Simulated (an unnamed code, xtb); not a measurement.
Relative energy of two isomers of C3H5B2NS

Structure X: `Bc1ncsc1B`, a singlet. Structure Y: `Bc1cnc(B)s1`, a singlet. Both are isolated molecules in the gas phase, relaxed with r2SCAN-D4/def2-SVP; the shapes shown needn't be the lowest conformers.

X (Å):

```yaml
atoms:
  - { symbol: C, position_ang: [1.0069, -1.6760, 0.4825] }
  - { symbol: C, position_ang: [2.7647, -0.8818, -0.6131] }
  - { symbol: C, position_ang: [0.3537, -0.6557, -0.2488] }
  - { symbol: B, position_ang: [0.3159, -2.6435, 1.4799] }
  - { symbol: B, position_ang: [-1.1211, -0.2258, -0.2785] }
  - { symbol: N, position_ang: [2.3609, -1.7712, 0.2504] }
  - { symbol: S, position_ang: [1.5270, 0.1623, -1.2293] }
  - { symbol: H, position_ang: [-0.8663, -2.5663, 1.6890] }
  - { symbol: H, position_ang: [0.9878, -3.4716, 2.0388] }
  - { symbol: H, position_ang: [3.8038, -0.7803, -0.9420] }
  - { symbol: H, position_ang: [-1.4641, 0.6867, -0.9894] }
  - { symbol: H, position_ang: [-1.9283, -0.7983, 0.4052] }
```

Y (Å):

```xyz
12

C     1.1861   -2.0329    0.7698
C     0.6981   -2.2610   -0.5307
C     0.0443   -0.1536   -0.3737
B     1.9220   -3.0145    1.6876
B    -0.5826    1.2069   -0.7431
N     0.0819   -1.2426   -1.1449
S     0.8068   -0.4033    1.1814
H     2.2883   -2.6851    2.7877
H     2.1287   -4.1325    1.2825
H     0.8064   -3.2239   -1.0400
H    -0.5457    2.1109    0.0540
H    -1.0973    1.3385   -1.8222
```

Energies in hartree; the thermal terms are from GFN2-xTB frequencies at re-optimised GFN2-xTB minima (ideal gas, soft modes damped towards free rotors, one conformer each, 298.15 K, 1 atm) and include the zero-point energy:

```
                              X           Y
E, CCSD(T)/def2-SVP  −618.455809  −618.460632
    E, MP2/def2-SVP  −618.368388  −618.374613
  E, MP2/def2-TZVPP  −618.950123  −618.956111
  zero-point energy     0.074455     0.074604
       H(298 K) − E     0.083115     0.083182
       G(298 K) − E     0.042641     0.043075
```

Correct the CCSD(T) difference for the basis set by the MP2 change, then work out ΔE, ΔE₀, ΔH and ΔG for X → Y in kcal/mol (1 Eh = 627.51 kcal/mol) and the equilibrium ratio [Y]/[X].

1. Differences Y − X: CCSD(T) −0.004823, MP2 in the small set −0.006225, MP2 in the large set −0.005988 Eh.
2. ΔE = −0.004823 + (−0.005988 − (−0.006225)) = −0.004586 Eh = −2.88 kcal/mol.
3. ΔE₀ = ΔE + ΔZPE = −0.004586 + (+0.000149) Eh = −2.78 kcal/mol.
4. ΔH = ΔE + (+0.000067) Eh = −2.84 kcal/mol.
5. ΔG = ΔE + (+0.000434) Eh = −2.61 kcal/mol, so ΔS = (ΔH − ΔG)/T = −3.2 J/(mol K).
6. kT = 0.9442 mEh, so K = [Y]/[X] = exp(−ΔG/kT) = exp(+4.40) ≈ 81.

Structure Y is favoured at this temperature. An error of 1 kcal/mol in ΔG would change K by a factor of 5.4. Mirror images and further conformers aren't counted.

As drawn, both hold the same kinds of bond in the same numbers.

Other levels gave ΔE = −2.4 (GFN2-xTB); −0.5 (HF/STO-3G, GFN2-xTB geometries); −3.7 (r2SCAN-D4/def2-SVP//GFN2-xTB); −3.7 (r2SCAN-D4/def2-SVP); −2.2 (HF/def2-SVP); −3.9 (MP2/def2-SVP); −3.0 (CCSD(T)/def2-SVP) kcal/mol. The correlated steps freeze 11 core orbitals. Programs: unnamed code, xtb 6.7.1.

Wall time of the runs with 12 atoms in the input: unnamed code (10 runs), 0.26 to 17 s each. They ran on 2 threads of Intel Xeon Platinum 8375C (Ice Lake). The times give a sense of scale. The hosts were shared with other jobs. The unnamed code was a development build.
